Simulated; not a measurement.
**CHClFSi−: structure from calculated spectroscopic constants**

These gas-phase data were calculated for one isomer of CHClFSi− at B3LYP-D3(BJ)/def2-SVPD (harmonic, unscaled wavenumbers; equilibrium rotational constants with average atomic masses):

* rotational constants: 10.18, 2.409, 1.948 GHz
* all wavenumbers above 1500 cm⁻¹: 3127

Candidates:

(1) `F/[Si-]=C\Cl`, a singlet
(2) `F/[Si-]=C/Cl`, a singlet
(3) `[H]/[C-]=[Si](/F)Cl`, a singlet

Task: Assign the data to one candidate and say why. Where the bands don't settle it, estimate the moments of inertia from typical bond lengths.

Result: Candidate (1). The rotational constants decide: (2) would give 23.57, 1.769, 1.645 GHz; (3) would give 7.569, 3.131, 2.215 GHz.

The same quantities for all candidates:

```
     rotational constants (GHz)  wavenumbers above 1500 cm⁻¹  E above the lowest, B3LYP-D3(BJ)/def2-SVPD (kcal/mol)
(1)         10.18, 2.409, 1.948                         3127                                                    0.0
(2)         23.57, 1.769, 1.645                         3132                                                    1.1
(3)         7.569, 3.131, 2.215                         3066                                                    7.3
```

Harmonic stretches to hydrogen usually lie a few per cent above observed fundamentals. Programs: an electronic-structure code.

Cost: 6 timed runs behind this (inputs of 5 atoms) took 41 s to 2.8 min of wall time each (median 1.9 min), on one thread of Intel Xeon at 2.5 GHz (Skylake/Cascade Lake). Launch command: `dft run input.yaml --threads 1 --pin off --max-ram 2610MiB --events-out events.jsonl --progress --plain --runs-dir runs`. The hosts were shared, so the times are rough. The program was a development build.
